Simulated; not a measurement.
All-electron atom: At XXXI in [Kr] 4d10 4f9. All-electron calculation, non-relativistic Kohn-Sham, LDA (Slater exchange, Perdew-Wang correlation), spin-unpolarised, spherical densities, point nucleus; relativity is left out, which matters for an element this heavy. Program: a radial shooting solver on a logarithmic mesh with Libxc functionals.

Unscreened Slater integrals over Kohn-Sham orbitals (cm^-1).

integral,value
"F0(4f,4f)",540750
"F2(4f,4f)",284130
"F4(4f,4f)",184790
"F6(4f,4f)",134990
"F0(4f,4d)",520030
"F2(4f,4d)",259840
"F4(4f,4d)",168660
"G1(4f,4d)",275720
"G3(4f,4d)",186790
"G5(4f,4d)",136190
"F0(4f,4p)",515190
"F2(4f,4p)",258770
"G2(4f,4p)",205800
"G4(4f,4p)",150190
"F0(4f,4s)",514450
"G3(4f,4s)",171080
"F0(4d,4d)",509050
"F2(4d,4d)",261020
"F4(4d,4d)",176950
"F0(4d,4p)",504480
"F2(4d,4p)",260230
"G1(4d,4p)",320990
"G3(4d,4p)",205790
"F0(4d,4s)",503550
"G2(4d,4s)",246320
"F0(4p,4p)",501360
"F2(4p,4p)",263430
"F0(4p,4s)",500480
"G1(4p,4s)",339620
"F0(4s,4s)",499870

Derived for the open shells (J is the average intra-shell exchange parameter used in DFT+U). 4f: F4/F2 = 0.650, F6/F2 = 0.475, J = (286 F2 + 195 F4 + 250 F6)/6435 = 23470 cm^-1.

Cost: the run behind this took 0.1 s on one thread (processor not recorded).
